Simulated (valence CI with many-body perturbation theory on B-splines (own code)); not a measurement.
**Fr⁷²⁺: input, log and results**

Computed by valence CI with perturbative core correlation (CI+MBPT): five valence electrons over a frozen Dirac-Fock core [Ne], a basis of 6 s, 6 p, 5 d, 3 f, 1 g functions for each j, with the one-electron correlation potential Σ1 (screened to all orders), the two-electron term Σ2, the three-electron term Σ3, Breit, model QED; selected single and double excitations, second order for the rest, scaled by the run's own slope (own B-spline code, finite nucleus).

Command, and the settings that its task file holds:

```sh
python run_cv.py task.json out
```

```
atom Fr  Z=87  mass_number=223  rms_radius_fm=5.6951
core [Ne]
valence 3s2 3p3
avg = 1
basis = S
breit = 1
cap = 10000
capref = 1200
cscale = 1
de = 0.0
dress = 0
eps = 2e-08
extrap = 1
h = 0.27
hh = 1
l2 = 3
lcore = 2
maxit = 60
n2 = 5
natural = 1
nlev = 21
nno = [3, 3, 3, 2, 1]
nroot = 26
nsp = [3, 3, 2, 1, 0]
pt2 = 1
qed = 1
rpa = 1
s1 = 1
s2 = 1
s3 = 1
screen = 1
tol = 2e-05
whole = 1
```

It took 13 s on 1 thread of Arm Neoverse V2 (shared host).

Log. The first blocks belong to the next ion, which gives the ionisation energy. Fields: 2J, parity (1 odd), roots, reference size, generating configurations, candidates as configurations/state functions, variational space P, stored matrix elements, Davidson steps; e2 is the range of second-order energies in hartree. The first line gives the box (bohr), its intervals, the orbitals and the steps of their self-consistent field. Window is the range of levels sought, series limit the energy at which the first omitted orbital would enter, core excitation an estimate of the first excitation out of the core, left out the lowest levels not solved, and shifts from estimates the range by which levels moved from their first estimate, all in cm⁻¹.

```
rmax 1.2 intervals 53 orbitals 36 references ['3s2 3p3', '3s2 3p2 3d', '3s 3p4', '3s2 3p 3d2', '3s 3p3 3d'] scf 3 t 0.6
2J=0 par=0 roots 2 ref 24 generators 6 cand 2710/4112 P 721/999 nnz 0 it 0
2J=0 par=0 roots 2 ref 24 generators 8 cand 2459/4107 P 1464/2198 nnz 0 it 5
   second order: generators 10 cand 1716/2908 e2 -0.00001 -0.00000
reference levels 559, estimated 71, window 10187726 1/cm; series limit 47751023, core excitation 92984945
2J=3 par=1 roots 5 ref 66 generators 8 cand 5653/47811 P 940/3579 nnz 1.3e+06 it 5
2J=3 par=1 roots 5 ref 66 generators 17 cand 7275/66606 P 2086/9999 nnz 9e+06 it 8
   second order: generators 25 cand 8129/94238 e2 -0.00138 -0.00030
2J=3 par=0 roots 7 ref 71 generators 10 cand 6180/55730 P 904/3596 nnz 1.4e+06 it 5
2J=3 par=0 roots 7 ref 71 generators 19 cand 7300/67888 P 2046/9996 nnz 8.4e+06 it 7
   second order: generators 29 cand 8635/93991 e2 -0.00293 -0.00077
2J=5 par=0 roots 7 ref 74 generators 10 cand 6249/66095 P 877/3592 nnz 1.5e+06 it 5
2J=5 par=0 roots 7 ref 74 generators 20 cand 7652/90121 P 1938/9994 nnz 8.6e+06 it 9
   second order: generators 27 cand 7833/100258 e2 -0.00368 -0.00161
2J=5 par=1 roots 4 ref 65 generators 7 cand 5741/56476 P 820/3583 nnz 1.4e+06 it 5
2J=5 par=1 roots 4 ref 65 generators 15 cand 7144/78926 P 1910/9995 nnz 9.1e+06 it 12
   second order: generators 23 cand 8815/116504 e2 -0.00145 -0.00103
2J=1 par=1 roots 4 ref 41 generators 7 cand 5378/27572 P 1157/3545 nnz 1.2e+06 it 5
2J=1 par=1 roots 4 ref 41 generators 14 cand 6375/35038 P 2748/10000 nnz 8.1e+06 it 7
   second order: generators 22 cand 6768/47011 e2 -0.00018 -0.00010
2J=1 par=0 roots 5 ref 44 generators 9 cand 5896/32418 P 1196/3553 nnz 1.2e+06 it 5
2J=1 par=0 roots 5 ref 44 generators 19 cand 7160/41808 P 2719/9999 nnz 7.7e+06 it 8
   second order: generators 26 cand 6529/41855 e2 -0.00064 -0.00025
2J=7 par=0 roots 4 ref 54 generators 7 cand 5832/65978 P 738/3574 nnz 1.6e+06 it 5
2J=7 par=0 roots 4 ref 54 generators 13 cand 7192/83059 P 1641/9989 nnz 9.7e+06 it 5
   second order: generators 19 cand 6787/80922 e2 -0.00355 -0.00165
2J=9 par=0 roots 2 ref 34 generators 4 cand 3854/44822 P 834/3542 nnz 1.6e+06 it 4
2J=9 par=0 roots 2 ref 34 generators 11 cand 6456/65699 P 1787/9998 nnz 1e+07 it 5
   second order: generators 16 cand 5947/64670 e2 -0.00088 -0.00066
2J=7 par=1 roots 2 ref 51 generators 6 cand 5286/55586 P 806/3566 nnz 1.5e+06 it 4
2J=7 par=1 roots 2 ref 51 generators 10 cand 6891/80599 P 1607/9999 nnz 1.1e+07 it 5
   second order: generators 16 cand 6591/80414 e2 -0.00193 -0.00110
left out: unestimated 14991326, estimated 11652403, shifts from estimates -106 to 60
operators 0.4
```

The Davidson iterations converged. The settings are bad on purpose, so the numbers may not be properties of the ion.

The last digits are not significant, and no measured levels were compared; by estimate large intervals hold to a few tenths of a per cent, small ones and those within an open d or f shell to about a per cent. Among the levels kept, up to 810 cm⁻¹ of a level comes from second order outside the variational space, and about a tenth of that is noise between levels of different J, which matters for small intervals.

- Valence energy: -1834.923 hartree
- Ionisation energy: 8955.1 eV (NIST: 8950 ± 70 eV (theoretical))
- Reference configurations for the orbitals: 3s2 3p3, 3s2 3p2 3d, 3s 3p4, 3s2 3p 3d2, 3s 3p3 3d
- Radial orbitals: 36
- Box radius: 1.155 bohr
- Largest variational space: 10000
- Lowest levels: (3s^2 3p1/2^2 3p3/2) J=3/2 0.0, (3s^2 3p1/2^2 3d3/2) J=3/2 283.9, (3s^2 3p1/2^2 3d5/2) J=5/2 473.1, (3s^2 3p1/2 3p3/2^2) J=3/2 765.2, (3s^2 3p1/2 3p3/2^2) J=5/2 779.0, (3s^2 3p1/2 3p3/2^2) J=1/2 798.2, (3s 3p1/2^2 3p3/2^2) J=5/2 993.5, (3s 3p1/2^2 3p3/2^2) J=3/2 1026.3, (3s 3p1/2^2 3p3/2^2) J=1/2 1031.8, (3s^2 3p1/2 3p3/2 3d3/2) J=5/2 [a] 1045.0, (3s^2 3p1/2 3p3/2 3d3/2) J=1/2 [a] 1049.7, (3s^2 3p1/2 3p3/2 3d3/2) J=3/2 [a] 1050.9, (3s^2 3p1/2 3p3/2 3d3/2) J=7/2 1059.7, (3s^2 3p1/2 3p3/2 3d3/2) J=5/2 [b] 1097.8 eV

Levels are named by their leading jj configuration (3d3/2^4 stands for four electrons in 3d with j = 3/2), which in mixed levels can hold well under half, so a name can repeat and another be missing. Letters in brackets count levels of one name in rising energy.
